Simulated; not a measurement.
Results of a calculation; reference values are marked as such.
Species: the copernicium ion Cn0.125+. Configuration: [Hg] 5f14 6p(1/2: 2, 3/2: 3.875) 6d10 7s2 (fractional occupations, a model configuration). Level of theory: Dirac Kohn-Sham, PBE, spin-unpolarised, spherical densities, point nucleus (a radial shooting solver on a logarithmic mesh with Libxc functionals).

Spin-orbit splittings of the eigenvalues, e(l+1/2) - e(l-1/2), with zeta = 2 splitting/(2l+1) and mean radii in bohr:

shell   occ.  splitting (eV)  zeta (eV)  <r> j=l-1/2  <r> j=l+1/2
2p         6           10910       7272      0.03114      0.04462
3p         6            2638       1759      0.09848       0.1225
3d        10           447.3      178.9       0.1044       0.1109
4p         6           751.2      500.8       0.2243       0.2682
4d        10           120.3      48.14       0.2596       0.2711
4f        14           35.38      10.11       0.2504       0.2558
5p         6           214.6      143.0       0.4606       0.5468
5d        10           30.12      12.05       0.5785       0.6041
5f        14           6.308      1.802       0.7032       0.7202
6p     5.875           44.21      29.47       0.9925        1.232
6d        10           3.208      1.283        1.657        1.811

Timing: the run behind this took 0.19 s (wall time) on one thread (processor not recorded).
